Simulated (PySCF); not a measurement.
Isomers of C7H12Si, mass 124.071 u with the commonest isotopes. Computed with PBE0/pcSseg-1 in PySCF (dipole) on a GFN2-xTB geometry, gas phase. One conformer each, none proved a minimum here; rigid rotors.

Problem. Order these by rotational constant A, smallest first.
A. `[SiH3:1][CH2:2][C:3]1=[CH:4][CH2:5][CH2:6][CH:7]=[CH:8]1` with Si1–C2–C3–C4 102°, C3–C4–C5–C6 32°, C4–C5–C6–C7 -44°, C5–C6–C7–C8 31°, C2–C3–C8–C7 164°
B. `[CH2:1]=[CH:2][C:3]1([CH:4]=[CH2:5])[SiH2:6][C@H:7]1[CH3:8]` with C1–C2–C3–C4 -114°, C2–C3–C4–C5 18°
C. `[CH2:1]=[CH:2][CH2:3][SiH:4]1[CH2:5][CH:6]=[CH:7][CH2:8]1` with C1–C2–C3–Si4 109°, C2–C3–Si4–C5 -68°

Solution. B (2009 MHz), A (3441 MHz), C (3538 MHz).

Problem. Order these by dipole moment, smallest first.
A. `[CH2:1]=[CH:2][C:3]1([CH:4]=[CH2:5])[SiH2:6][C@H:7]1[CH3:8]` with C1–C2–C3–C4 -114°, C2–C3–C4–C5 18°
B. `[CH2:1]=[CH:2][CH2:3][SiH:4]1[CH2:5][CH:6]=[CH:7][CH2:8]1` with C1–C2–C3–Si4 109°, C2–C3–Si4–C5 -68°
C. `[SiH3:1][CH2:2][C:3]1=[CH:4][CH2:5][CH2:6][CH:7]=[CH:8]1` with Si1–C2–C3–C4 102°, C3–C4–C5–C6 32°, C4–C5–C6–C7 -44°, C5–C6–C7–C8 31°, C2–C3–C8–C7 164°

Solution. B (0.36 D), C (0.54 D), A (0.79 D).

Problem. Order these by rotational constant C, smallest first.
A. `[CH2:1]=[CH:2][C:3]1([CH:4]=[CH2:5])[SiH2:6][C@H:7]1[CH3:8]` with C1–C2–C3–C4 -114°, C2–C3–C4–C5 18°
B. `[CH2:1]=[CH:2][CH2:3][SiH:4]1[CH2:5][CH:6]=[CH:7][CH2:8]1` with C1–C2–C3–Si4 109°, C2–C3–Si4–C5 -68°
C. `[SiH3:1][CH2:2][C:3]1=[CH:4][CH2:5][CH2:6][CH:7]=[CH:8]1` with Si1–C2–C3–C4 102°, C3–C4–C5–C6 32°, C4–C5–C6–C7 -44°, C5–C6–C7–C8 31°, C2–C3–C8–C7 164°

Solution. B (878.8 MHz), C (908.8 MHz), A (1255 MHz).

```
                 SMILES  point group  Ia (u·Å²)  Ib (u·Å²)  Ic (u·Å²)      κ  μa (D)  μb (D)  μc (D)
      [SiH3]CC1=CCCC=C1           C1     146.86     503.76     556.11  -0.93    0.51    0.15    0.09
       C=CC[SiH]1CC=CC1           C1     142.83     500.71     575.08  -0.90    0.01    0.32    0.16
C=CC1(C=C)[SiH2][C@H]1C           C1     251.60     352.82     402.54  -0.53    0.79    0.04    0.08
```

Cost: 3 timed runs behind this (PBE0/pcSseg-1 NMR shielding; inputs of 20 atoms) took 31 to 78 s of wall time each, on one thread of Arm Neoverse N1 or Arm Neoverse V1 (where recorded). Some hosts were shared with other jobs, which can slow a run.
